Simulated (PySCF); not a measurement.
PySCF input file for C₄H₅ClSi, SMILES C#C[Si@H](Cl)C=C, CAM-B3LYP/def2-TZVP. The structure is a stationary point at B3LYP-D3(BJ)/def2-SVP. The structure was generated by enumeration; whether it is a known compound was not checked. One conformer was computed; it need not be the lowest.

```python
import numpy as np
from pyscf import gto, scf, dft, lo
from pyscf.data import radii
from pyscf.prop.polarizability import rks as pol

mol = gto.M(
    atom='''
    C     1.77068282    2.05311150   -0.72651842
    C     1.05990778    1.22779843   -0.18330467
    Si   -0.02680066   -0.00045133    0.63152405
    Cl    0.67138703   -1.91799393    0.20346725
    C    -1.76607350    0.17606056   -0.00133354
    C    -2.13092225    1.08231839   -0.91811819
    H     2.40385743    2.77870894   -1.20451842
    H     0.05509885    0.15859090    2.10476932
    H    -2.52597042   -0.50611934    0.40215613
    H    -3.16449414    1.16487842   -1.27222128
    H    -1.40843134    1.78042309   -1.35481650
    ''',
    basis='def2-TZVP',
    charge=0,
    spin=0,
    max_memory=1600,
    verbose=4,
)
mf = dft.RKS(mol, xc='cam-b3lyp').density_fit(auxbasis='def2-universal-jkfit')
mf.grids.level = 3
mf.conv_tol = 1e-10
mf.max_cycle = 100
mf.kernel()
mf.analyze()

# [left out here: the lines that compute and print the populations, bond orders and multipoles]
```

Program output:

```
[...]
MO #184 energy= 3.17116014153124   occ= 0
MO #185 energy= 3.1948180153001    occ= 0
MO #186 energy= 3.2178562251881    occ= 0
MO #187 energy= 3.22926123071856   occ= 0
MO #188 energy= 3.24713731758392   occ= 0
MO #189 energy= 3.26168553828852   occ= 0
MO #190 energy= 3.28219114313976   occ= 0
MO #191 energy= 3.29921065785765   occ= 0
MO #192 energy= 3.35951889043073   occ= 0
MO #193 energy= 3.40669520999805   occ= 0
MO #194 energy= 3.44086598100553   occ= 0
MO #195 energy= 3.45554230305361   occ= 0
MO #196 energy= 3.52158226592401   occ= 0
MO #197 energy= 3.53106901778576   occ= 0
MO #198 energy= 3.6744174034779    occ= 0
MO #199 energy= 3.67921604614021   occ= 0
MO #200 energy= 3.73005078372823   occ= 0
MO #201 energy= 3.77267457914158   occ= 0
MO #202 energy= 3.80399198105857   occ= 0
MO #203 energy= 3.81212267489691   occ= 0
MO #204 energy= 3.82437755949585   occ= 0
MO #205 energy= 4.09755283377593   occ= 0
MO #206 energy= 4.21395516720547   occ= 0
MO #207 energy= 4.24311821690802   occ= 0
MO #208 energy= 4.4007639468208    occ= 0
MO #209 energy= 4.41958404074679   occ= 0
MO #210 energy= 4.60680840451555   occ= 0
MO #211 energy= 4.67071922810723   occ= 0
MO #212 energy= 4.6974712630937    occ= 0
MO #213 energy= 4.74696535474366   occ= 0
MO #214 energy= 4.8074240081164    occ= 0
MO #215 energy= 4.82774174127571   occ= 0
MO #216 energy= 5.31089648074704   occ= 0
MO #217 energy= 6.27636461080649   occ= 0
MO #218 energy= 6.56214621546191   occ= 0
MO #219 energy= 6.78694295012289   occ= 0
MO #220 energy= 10.8114059285865   occ= 0
MO #221 energy= 10.8270577612522   occ= 0
MO #222 energy= 11.0355638442033   occ= 0
MO #223 energy= 11.9054999473352   occ= 0
MO #224 energy= 22.0417034435854   occ= 0
MO #225 energy= 22.1813961825014   occ= 0
MO #226 energy= 22.5590660441977   occ= 0
MO #227 energy= 22.8390290478369   occ= 0
MO #228 energy= 25.0417994273539   occ= 0
 ** Mulliken pop on meta-lowdin orthogonal AOs  **
 ** Mulliken pop  **
pop of  0 C 1s            1.99989
pop of  0 C 2s            1.01520
pop of  0 C 3s            0.00577
pop of  0 C 4s            0.00042
pop of  0 C 5s            0.00014
pop of  0 C 2px           1.03234
pop of  0 C 2py           1.05464
pop of  0 C 2pz           1.00994
pop of  0 C 3px           0.00217
pop of  0 C 3py           0.00267
pop of  0 C 3pz           0.00145
pop of  0 C 4px           0.00105
pop of  0 C 4py           0.00108
pop of  0 C 4pz           0.00093
pop of  0 C 3dxy          0.00159
pop of  0 C 3dyz          0.00101
pop of  0 C 3dz^2         0.00029
pop of  0 C 3dxz          0.00076
pop of  0 C 3dx2-y2       0.00032
pop of  0 C 4dxy          0.00013
pop of  0 C 4dyz          0.00012
pop of  0 C 4dz^2         0.00014
pop of  0 C 4dxz          0.00010
pop of  0 C 4dx2-y2       0.00020
pop of  0 C 4f-3          0.00043
pop of  0 C 4f-2          0.00166
pop of  0 C 4f-1          0.00011
pop of  0 C 4f+0          0.00070
pop of  0 C 4f+1          0.00008
pop of  0 C 4f+2          0.00013
pop of  0 C 4f+3          0.00086
pop of  1 C 1s            1.99989
pop of  1 C 2s            1.07472
pop of  1 C 3s            0.00512
pop of  1 C 4s            0.00122
pop of  1 C 5s            0.00024
pop of  1 C 2px           1.07182
pop of  1 C 2py           1.09323
pop of  1 C 2pz           1.03755
pop of  1 C 3px           0.00243
pop of  1 C 3py           0.00263
pop of  1 C 3pz           0.00228
pop of  1 C 4px           0.00125
pop of  1 C 4py           0.00149
pop of  1 C 4pz           0.00107
pop of  1 C 3dxy          0.00225
pop of  1 C 3dyz          0.00141
pop of  1 C 3dz^2         0.00046
pop of  1 C 3dxz          0.00101
pop of  1 C 3dx2-y2       0.00037
pop of  1 C 4dxy          0.00026
pop of  1 C 4dyz          0.00031
pop of  1 C 4dz^2         0.00034
pop of  1 C 4dxz          0.00028
pop of  1 C 4dx2-y2       0.00051
pop of  1 C 4f-3          0.00058
pop of  1 C 4f-2          0.00157
pop of  1 C 4f-1          0.00025
pop of  1 C 4f+0          0.00067
pop of  1 C 4f+1          0.00019
pop of  1 C 4f+2          0.00024
pop of  1 C 4f+3          0.00089
pop of  2 Si 1s           1.99999
pop of  2 Si 2s           1.99964
pop of  2 Si 3s           0.97639
pop of  2 Si 4s           0.00581
pop of  2 Si 5s           0.00033
pop of  2 Si 2px          1.99985
pop of  2 Si 2py          1.99983
pop of  2 Si 2pz          1.99985
pop of  2 Si 3px          0.68052
pop of  2 Si 3py          0.56716
pop of  2 Si 3pz          0.81112
pop of  2 Si 4px          0.00927
pop of  2 Si 4py          0.01212
pop of  2 Si 4pz          0.01024
pop of  2 Si 5px          0.00187
pop of  2 Si 5py          0.00118
pop of  2 Si 5pz          0.00080
pop of  2 Si 6px          0.00016
pop of  2 Si 6py          0.00008
pop of  2 Si 6pz          0.00010
pop of  2 Si 3dxy         0.00856
pop of  2 Si 3dyz         0.00824
pop of  2 Si 3dz^2        0.01125
pop of  2 Si 3dxz         0.00621
pop of  2 Si 3dx2-y2      0.00891
pop of  2 Si 4dxy         0.00257
pop of  2 Si 4dyz         0.00083
pop of  2 Si 4dz^2        0.00342
pop of  2 Si 4dxz         0.00101
pop of  2 Si 4dx2-y2      0.00263
pop of  2 Si 4f-3         0.00081
pop of  2 Si 4f-2         0.00020
pop of  2 Si 4f-1         0.00058
pop of  2 Si 4f+0         0.00145
pop of  2 Si 4f+1         0.00023
pop of  2 Si 4f+2         0.00020
pop of  2 Si 4f+3         0.00130
pop of  3 Cl 1s           1.99999
pop of  3 Cl 2s           1.99969
pop of  3 Cl 3s           1.86019
pop of  3 Cl 4s           0.00129
pop of  3 Cl 5s           0.00019
pop of  3 Cl 2px          1.99991
pop of  3 Cl 2py          1.99990
pop of  3 Cl 2pz          1.99992
pop of  3 Cl 3px          1.89147
pop of  3 Cl 3py          1.60909
pop of  3 Cl 3pz          1.92318
pop of  3 Cl 4px          0.00149
pop of  3 Cl 4py          0.00177
pop of  3 Cl 4pz          0.00180
pop of  3 Cl 5px          0.00013
pop of  3 Cl 5py          0.00040
pop of  3 Cl 5pz          0.00010
pop of  3 Cl 6px          0.00014
pop of  3 Cl 6py          0.00009
pop of  3 Cl 6pz          0.00016
pop of  3 Cl 3dxy         0.00541
pop of  3 Cl 3dyz         0.00355
pop of  3 Cl 3dz^2        0.00297
pop of  3 Cl 3dxz         0.00079
pop of  3 Cl 3dx2-y2      0.00666
pop of  3 Cl 4dxy         0.00031
pop of  3 Cl 4dyz         0.00032
pop of  3 Cl 4dz^2        0.00014
pop of  3 Cl 4dxz         0.00011
pop of  3 Cl 4dx2-y2      0.00035
pop of  3 Cl 4f-3         0.00036
pop of  3 Cl 4f-2         0.00015
pop of  3 Cl 4f-1         0.00029
pop of  3 Cl 4f+0         0.00016
pop of  3 Cl 4f+1         0.00005
pop of  3 Cl 4f+2         0.00018
pop of  3 Cl 4f+3         0.00049
pop of  4 C 1s            1.99989
pop of  4 C 2s            1.05386
pop of  4 C 3s            0.00290
pop of  4 C 4s            0.00166
pop of  4 C 5s            0.00019
pop of  4 C 2px           1.17048
pop of  4 C 2py           1.05889
pop of  4 C 2pz           1.05557
pop of  4 C 3px           0.00280
pop of  4 C 3py           0.00368
pop of  4 C 3pz           0.00371
pop of  4 C 4px           0.00081
pop of  4 C 4py           0.00068
pop of  4 C 4pz           0.00083
pop of  4 C 3dxy          0.00064
pop of  4 C 3dyz          0.00215
pop of  4 C 3dz^2         0.00099
pop of  4 C 3dxz          0.00104
pop of  4 C 3dx2-y2       0.00207
pop of  4 C 4dxy          0.00051
pop of  4 C 4dyz          0.00014
pop of  4 C 4dz^2         0.00023
pop of  4 C 4dxz          0.00044
pop of  4 C 4dx2-y2       0.00027
pop of  4 C 4f-3          0.00029
pop of  4 C 4f-2          0.00057
pop of  4 C 4f-1          0.00037
pop of  4 C 4f+0          0.00039
pop of  4 C 4f+1          0.00016
pop of  4 C 4f+2          0.00065
pop of  4 C 4f+3          0.00046
pop of  5 C 1s            1.99989
pop of  5 C 2s            1.02404
pop of  5 C 3s            0.00338
pop of  5 C 4s            0.00051
pop of  5 C 5s            0.00007
pop of  5 C 2px           1.11308
pop of  5 C 2py           1.02635
pop of  5 C 2pz           1.00363
pop of  5 C 3px           0.00335
pop of  5 C 3py           0.00418
pop of  5 C 3pz           0.00393
pop of  5 C 4px           0.00039
pop of  5 C 4py           0.00081
pop of  5 C 4pz           0.00089
pop of  5 C 3dxy          0.00109
pop of  5 C 3dyz          0.00212
pop of  5 C 3dz^2         0.00115
pop of  5 C 3dxz          0.00076
pop of  5 C 3dx2-y2       0.00126
pop of  5 C 4dxy          0.00018
pop of  5 C 4dyz          0.00008
pop of  5 C 4dz^2         0.00006
pop of  5 C 4dxz          0.00023
pop of  5 C 4dx2-y2       0.00021
pop of  5 C 4f-3          0.00016
pop of  5 C 4f-2          0.00053
pop of  5 C 4f-1          0.00029
pop of  5 C 4f+0          0.00029
pop of  5 C 4f+1          0.00010
pop of  5 C 4f+2          0.00050
pop of  5 C 4f+3          0.00041
pop of  6 H 1s            0.80964
pop of  6 H 2s            0.00698
pop of  6 H 3s            0.00399
pop of  6 H 2px           0.00046
pop of  6 H 2py           0.00057
pop of  6 H 2pz           0.00030
pop of  7 H 1s            1.09157
pop of  7 H 2s            0.00377
pop of  7 H 3s            0.00097
pop of  7 H 2px           0.00015
pop of  7 H 2py           0.00020
pop of  7 H 2pz           0.00457
pop of  8 H 1s            0.86493
pop of  8 H 2s            0.00454
pop of  8 H 3s            0.00245
pop of  8 H 2px           0.00042
pop of  8 H 2py           0.00034
pop of  8 H 2pz           0.00016
pop of  9 H 1s            0.86810
pop of  9 H 2s            0.00491
pop of  9 H 3s            0.00259
pop of  9 H 2px           0.00075
pop of  9 H 2py           0.00009
pop of  9 H 2pz           0.00017
pop of  10 H 1s           0.86718
pop of  10 H 2s           0.00450
pop of  10 H 3s           0.00263
pop of  10 H 2px          0.00042
pop of  10 H 2py          0.00044
pop of  10 H 2pz          0.00025
 [note: PySCF takes these on meta-Lowdin orbitals]
 ** Mulliken atomic charges  **
charge of    0C =     -0.13630
charge of    1C =     -0.30654
charge of    2Si =      0.86531
charge of    3Cl =     -0.31318
charge of    4C =     -0.36731
charge of    5C =     -0.19392
charge of    6H =      0.17805
charge of    7H =     -0.10124
charge of    8H =      0.12717
charge of    9H =      0.12338
charge of   10H =      0.12458
Dipole moment(X, Y, Z, Debye): -0.88675,  1.96280, -0.48354
Mulliken charges [-0.1356 -0.2353  0.5255 -0.245  -0.2552 -0.2349  0.2083 -0.0348  0.1312
  0.1331  0.1428] spin [0. 0. 0. 0. 0. 0. 0. 0. 0. 0. 0.]
lowdin charges [-0.0783 -0.1987  0.0446  0.2077 -0.3037 -0.1838  0.1326 -0.0198  0.1447
  0.1246  0.1301] spin [0. 0. 0. 0. 0. 0. 0. 0. 0. 0. 0.]
meta_lowdin charges [-0.1363 -0.3065  0.8653 -0.3132 -0.3673 -0.1939  0.1781 -0.1012  0.1272
  0.1234  0.1246] spin [0. 0. 0. 0. 0. 0. 0. 0. 0. 0. 0.]
IAO charges [-0.1666 -0.3534  1.0207 -0.3338 -0.4515 -0.2493  0.2065 -0.1336  0.1566
  0.1519  0.1524] spin [0. 0. 0. 0. 0. 0. 0. 0. 0. 0. 0.]
bond order C1-C2: Mayer 2.860, Wiberg (Lowdin) 3.002
bond order C1-Si3: Mayer 0.117, Wiberg (Lowdin) 0.304
bond order C2-Si3: Mayer 0.967, Wiberg (Lowdin) 1.128
bond order Si3-Cl4: Mayer 1.160, Wiberg (Lowdin) 1.740
bond order Si3-C5: Mayer 0.992, Wiberg (Lowdin) 1.111
bond order Si3-C6: Mayer 0.065, Wiberg (Lowdin) 0.269
bond order C5-C6: Mayer 1.875, Wiberg (Lowdin) 2.202
bond order C1-H7: Mayer 0.919, Wiberg (Lowdin) 0.917
bond order C2-H7: Mayer 0.042, Wiberg (Lowdin) 0.120
bond order Si3-H8: Mayer 0.954, Wiberg (Lowdin) 0.891
bond order C5-H9: Mayer 0.943, Wiberg (Lowdin) 0.837
bond order C6-H9: Mayer 0.002, Wiberg (Lowdin) 0.114
bond order C5-H10: Mayer -0.001, Wiberg (Lowdin) 0.115
bond order C6-H10: Mayer 0.960, Wiberg (Lowdin) 0.893
bond order C5-H11: Mayer -0.002, Wiberg (Lowdin) 0.111
bond order C6-H11: Mayer 0.957, Wiberg (Lowdin) 0.885
dipole / D [-0.8868  1.9628 -0.4835] traceless quadrupole (Buckingham) / D A [[ 3.8545  5.8834 -1.9284]
 [ 5.8834 -1.421  -5.4605]
 [-1.9284 -5.4605 -2.4335]]
ESP charges [-0.417   0.0461  0.1789 -0.144  -0.1276 -0.3509  0.3225 -0.0034  0.1439
  0.1676  0.1838]
Isotropic polarizability 79.2636029043
Polarizability anisotropy 17.014896422
 [note: both in bohr^3. PySCF takes this anisotropy from the diagonal elements only, so it depends on the axes; here the off-diagonal elements are large (yz = -15.4) and the true, rotation-invariant anisotropy is much larger]
```

The run converged.
